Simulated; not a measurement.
Problem. The mean radii <r> (bohr) of the occupied orbitals of an atom or ion are listed with their occupations. Calculated with a radial shooting solver on a logarithmic mesh with Libxc functionals: scalar-relativistic Kohn-Sham, PBE, spin-unpolarised, spherical densities, finite nucleus; Fermi nuclear charge, rms radius of each element as measured or else 0.836 A^(1/3) + 0.57 fm.

| orbital | occ. | <r> |
|---|---|---|
| 1s | 2 | 0.01480 |
| 2s | 2 | 0.06222 |
| 2p | 6 | 0.05719 |
| 3s | 2 | 0.1605 |
| 3p | 6 | 0.1635 |
| 3d | 10 | 0.1484 |
| 4s | 2 | 0.3502 |
| 4p | 6 | 0.3751 |
| 4d | 10 | 0.3913 |
| 4f | 14 | 0.3971 |
| 5s | 2 | 0.7500 |
| 5p | 6 | 0.8473 |
| 5d | 10 | 1.033 |
| 6s | 2 | 1.743 |
| 6p | 5 | 2.175 |
| 5f | 1 | 5.900 |

Name the element and its charge.

Solution. Z = 87, francium, charge +1: Fr+ in [Hg] 6p5 5f1. The 1s radius gives Z: for a bare nucleus <r> = (2 gamma + 1)/(2Z) with gamma = sqrt(1 - (Z/c)^2), 0.01463 bohr for Z = 87, and screening makes it slightly larger (0.01480 here). The occupations add up to 86, and the charge is Z minus that.

Time and hardware: the calculation behind this needed 0.23 s of wall time on one thread (processor not recorded).
